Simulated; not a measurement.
Isoelectronic series with 77 electrons, each ion in its NIST ground configuration. Calculated with a radial shooting solver on a logarithmic mesh with Libxc functionals: Dirac Kohn-Sham, PBEsol, spin-unpolarised, spherical densities, finite nucleus; open shells fill j = l - 1/2 first; Fermi nuclear charge, rms radius of each element as measured or else 0.836 A^(1/3) + 0.57 fm. Total energies (hartree) and orbital eigenvalues (hartree):

| ion | configuration | E (hartree) | 5d5/2 | 5d3/2 | 5p3/2 | 4f7/2 |
|---|---|---|---|---|---|---|
| Ir | [Xe] 4f14 5d7 6s2 | -17849.5336 | -0.24145 | -0.28623 | -1.86535 | -2.21907 |
| Hg3+ | [Xe] 4f14 5d9 | -19649.6037 | -1.52878 | -1.60504 | -3.50813 | -4.70844 |
| Bi6+ | [Xe] 4f14 5d9 | -21560.4290 | -3.55606 | -3.67959 | -5.96394 | -8.25449 |
| Rn9+ | [Xe] 4f14 5d9 | -23585.1048 | -6.06802 | -6.25017 | -8.91704 | -12.50954 |
| Ac12+ | [Xe] 4f14 5d9 | -25728.6077 | -9.01618 | -9.26976 | -12.31887 | -17.41153 |
| U15+ | [Xe] 4f14 5d9 | -27994.6591 | -12.37705 | -12.71646 | -16.14798 | -22.92874 |
| Am18+ | [Xe] 4f14 5d9 | -30390.2388 | -16.13707 | -16.57840 | -20.39316 | -29.04148 |
| Cf21+ | [Xe] 4f14 5d9 | -32922.3955 | -20.28765 | -20.84879 | -25.04824 | -35.73629 |
| Md24+ | [Xe] 4f14 5d9 | -35597.4009 | -24.82310 | -25.52387 | -30.11003 | -43.00351 |
| Rf27+ | [Xe] 4f14 5d9 | -38424.7436 | -29.73935 | -30.60162 | -35.57700 | -50.83538 |
| Bh30+ | [Xe] 4f14 5d9 | -41415.8034 | -35.03344 | -36.08124 | -41.44875 | -59.22543 |

Cost: 11 timed runs behind this took 0.19 to 0.23 s of wall time each (median 0.21 s), on one thread (processor not recorded).
